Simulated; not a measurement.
## Nudged elastic band run: BrH2OSi

The input (input.yaml):

```yaml
crystal:
  periodic: [false, false, false]
  atoms:
    - { symbol: O, position_ang: [-1.222096, 0.05263, -0.127775] }
    - { symbol: Si, position_ang: [0.405648, 0.485945, -0.163398] }
    - { symbol: Br, position_ang: [1.787919, -1.33717, -0.027829] }
    - { symbol: H, position_ang: [-1.514714, -0.577507, -0.814528] }
    - { symbol: H, position_ang: [0.593244, 1.302502, 1.09213] }
magnetization:
  spin_polarized: true
  initial_magnetization: 1
basis:
  gaussian: { orbitals: def2-SVP }
hamiltonian:
  xc: blyp
neb:
  order_check: false
  images: 7
  f_tol: 0.05
  max_iterations: 60
  final_atoms:
    - { symbol: O, position_ang: [-1.11671422, 0.23123802, -0.46120558] }
    - { symbol: Si, position_ang: [0.15863385, 0.05489316, 0.62549266] }
    - { symbol: Br, position_ang: [1.85751496, -1.22486148, -0.22654874] }
    - { symbol: H, position_ang: [-1.53460302, -0.59309883, -0.77736536] }
    - { symbol: H, position_ang: [0.68516943, 1.45822913, 0.79822702] }
  initial_path:
    images:
      - { positions_ang: [[-1.222096, 0.05263, -0.127775], [0.405648, 0.485945, -0.163398], [1.787919, -1.33717, -0.027829], [-1.514714, -0.577507, -0.814528], [0.593244, 1.302502, 1.09213]] }
      - { positions_ang: [[-1.1632027, 0.07902202, -0.24631418], [0.40560154, 0.43334552, -0.06850547], [1.77571391, -1.3524894, -0.08768121], [-1.50853144, -0.57910465, -0.72164748], [0.54041969, 1.3456265, 1.08274833]] }
      - { positions_ang: [[-1.1043094, 0.10541405, -0.36485337], [0.40555508, 0.38074605, 0.02638707], [1.76350881, -1.36780879, -0.14753342], [-1.50234888, -0.58070229, -0.62876695], [0.48759539, 1.38875099, 1.07336666]] }
      - { positions_ang: [[-1.0454161, 0.13180607, -0.48339255], [0.40550862, 0.32814657, 0.1212796], [1.75130372, -1.38312819, -0.20738562], [-1.49616632, -0.58229994, -0.53588643], [0.43477108, 1.43187549, 1.063985]] }
      - { positions_ang: [[-0.9865228, 0.1581981, -0.60193173], [0.40546216, 0.27554709, 0.21617214], [1.73909862, -1.39844759, -0.26723783], [-1.48998376, -0.58389759, -0.4430059], [0.38194678, 1.47499999, 1.05460333]] }
      - { positions_ang: [[-1.01907065, 0.17645808, -0.56675019], [0.34375508, 0.22038361, 0.31850227], [1.76870271, -1.35505106, -0.25706556], [-1.50113858, -0.5861979, -0.52659577], [0.45775244, 1.47080728, 0.99050925]] }
      - { positions_ang: [[-1.05161851, 0.19471806, -0.53156866], [0.28204801, 0.16522013, 0.4208324], [1.79830679, -1.31165453, -0.24689328], [-1.51229339, -0.58849821, -0.61018563], [0.5335581, 1.46661456, 0.92641517]] }
      - { positions_ang: [[-1.08416636, 0.21297804, -0.49638712], [0.22034093, 0.11005664, 0.52316253], [1.82791088, -1.26825801, -0.23672101], [-1.52344821, -0.59079852, -0.6937755], [0.60936377, 1.46242185, 0.8623211]] }
      - { positions_ang: [[-1.11671422, 0.23123802, -0.46120558], [0.15863385, 0.05489316, 0.62549266], [1.85751496, -1.22486148, -0.22654874], [-1.53460302, -0.59309883, -0.77736536], [0.68516943, 1.45822913, 0.79822702]] }
```

Run as:

```bash
$ dft run input.yaml --threads 1 --pin off --max-ram 2048MiB --backend cpu --events-out ev --progress --plain --runs-dir out
```

Output, in part (warnings, iteration lines, the closing report on the highest movable image, with atoms numbered from 0):

```
NEB end point (image 0): max|allowed force component| = 7.349e-3 eV/Å (the criterion of neb.relax_end_points is 1.000e-2)
NEB end point (image 8): max|allowed force component| = 7.314e-3 eV/Å (the criterion of neb.relax_end_points is 1.000e-2)
NEB iter   1: max|band force component| = 9.030e0 eV/Å  barrier→ = 1.5715 eV  barrier← = 1.5716 eV  Δτ_max = 0.1876 Å  (285 SCF iters)
NEB iter   2: max|band force component| = 1.318e0 eV/Å  barrier→ = 0.9714 eV  barrier← = 0.9715 eV  Δτ_max = 0.0891 Å  (240 SCF iters)
NEB iter   3: max|band force component| = 7.389e-1 eV/Å  barrier→ = 0.8907 eV  barrier← = 0.8908 eV  Δτ_max = 0.0524 Å  (212 SCF iters)
NEB iter   4: max|band force component| = 1.278e0 eV/Å  barrier→ = 0.8532 eV  barrier← = 0.8533 eV  CI = image 4  Δτ_max = 0.0602 Å  (207 SCF iters)
NEB iter   5: max|band force component| = 5.100e-1 eV/Å  barrier→ = 0.9543 eV  barrier← = 0.9543 eV  CI = image 4  Δτ_max = 0.0476 Å  (216 SCF iters)
NEB iter   6: max|band force component| = 2.791e-1 eV/Å  barrier→ = 0.9553 eV  barrier← = 0.9554 eV  CI = image 4  Δτ_max = 0.0482 Å  (203 SCF iters)
NEB iter   7: max|band force component| = 2.132e-1 eV/Å  barrier→ = 0.9521 eV  barrier← = 0.9522 eV  CI = image 4  Δτ_max = 0.0396 Å  (204 SCF iters)
NEB iter   8: max|band force component| = 9.757e-2 eV/Å  barrier→ = 0.9498 eV  barrier← = 0.9499 eV  CI = image 4  Δτ_max = 0.0196 Å  (209 SCF iters)
NEB iter   9: max|band force component| = 6.343e-2 eV/Å  barrier→ = 0.9490 eV  barrier← = 0.9491 eV  CI = image 4  Δτ_max = 0.0095 Å  (203 SCF iters)
NEB iter  10: max|band force component| = 2.264e-2 eV/Å  barrier→ = 0.9489 eV  barrier← = 0.9489 eV  CI = image 4  Δτ_max = 0.0000 Å  (419 SCF iters)
Total energy: -79991.11528378 eV, -2939.6192667536 hartree
Atom 0 at    -1.079289     0.140651    -0.738092 Å, force     0.022211    -0.008578     0.021497 eV/Å
Atom 1 at     0.345625     0.246836     0.153712 Å, force    -0.010567     0.000126    -0.000442 eV/Å
Atom 2 at     1.940839    -1.291022    -0.154734 Å, force     0.000876     0.003719    -0.002538 eV/Å
Atom 3 at    -1.706457    -0.529638    -0.403546 Å, force    -0.013929     0.004630    -0.012178 eV/Å
Atom 4 at     0.549283     1.359572     1.101259 Å, force     0.001409     0.000104    -0.006339 eV/Å
Dipole moment:    -0.243143    -0.070982     0.186626 e Å
```

The run converged. A vibrational analysis at the climbing image gives one clearly imaginary mode, 976i cm⁻¹: a first-order saddle point.

Final band (atoms are numbered from 1 in the order of the input):

```
image  path coordinate (Å)  energy (kcal/mol)  height of Si2 over the plane of its neighbours (Å)
    0                 0.00                0.0                                                0.63
    1                 0.34                1.0                                                0.63
    2                 0.68                2.7                                                0.58
    3                 1.01                7.3                                                0.37
    4                 1.35               21.9                                               -0.01
    5                 1.60               11.3                                               -0.29
    6                 1.85                2.8                                               -0.52
    7                 2.10                0.5                                               -0.62
    8                 2.35                0.0                                               -0.63
```

Run time: 3.1 min on 1 CPU thread of a shared host.
